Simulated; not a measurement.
Species: Pm6+. Configuration: [Kr] 4d10 4f3 5s2 5p3 6s1 (not the ground configuration). All-electron calculation, Dirac Kohn-Sham, AM05, spin-unpolarised, spherical densities, finite nucleus; open shells fill j = l - 1/2 first; Fermi nuclear charge, rms radius 4.962 fm. Program: a radial shooting solver on a logarithmic mesh with Libxc functionals.

Normalised radial functions P(r) = r R(r) (large component), r in bohr:

| r | 5p1/2 | 4f7/2 |
|---|---|---|
| 0.004074 | 0.0169 | 0.0000 |
| 0.005477 | 0.0256 | 0.0000 |
| 0.007306 | 0.0384 | 0.0000 |
| 0.009822 | 0.0580 | 0.0000 |
| 0.0131 | 0.0855 | 0.0001 |
| 0.01747 | 0.1226 | 0.0002 |
| 0.02349 | 0.1699 | 0.0005 |
| 0.03133 | 0.2179 | 0.0015 |
| 0.04212 | 0.2515 | 0.0041 |
| 0.05618 | 0.2394 | 0.0108 |
| 0.07494 | 0.1494 | 0.0269 |
| 0.1007 | -0.0362 | 0.0639 |
| 0.1344 | -0.2533 | 0.1370 |
| 0.1807 | -0.3676 | 0.2722 |
| 0.241 | -0.2186 | 0.4748 |
| 0.3214 | 0.1741 | 0.7291 |
| 0.4321 | 0.5217 | 0.9744 |
| 0.5763 | 0.4170 | 1.0974 |
| 0.7748 | -0.1817 | 1.0394 |
| 1.033 | -0.8043 | 0.8252 |
| 1.389 | -0.9912 | 0.5289 |
| 1.853 | -0.6897 | 0.2625 |
| 2.472 | -0.2844 | 0.0912 |
| 3.323 | -0.0606 | 0.0185 |
| 4.432 | -0.0061 | 0.0020 |
| 5.959 | -0.0002 | 0.0001 |
| 7.948 | 0.0000 | 0.0000 |

5p1/2: eigenvalue -99.462 eV, 3 radial nodes at r = 0.0959, 0.286, 0.718 bohr, <r> = 1.42 bohr, 90 % of the charge inside 2.03 bohr. 4f7/2 (empty): eigenvalue -88.130 eV, 0 radial nodes, <r> = 0.833 bohr, 90 % of the charge inside 1.36 bohr.

The run behind this took 0.16 s of wall time on one thread of Intel Xeon Platinum 8488C. The host was shared with other jobs, which can slow a run.
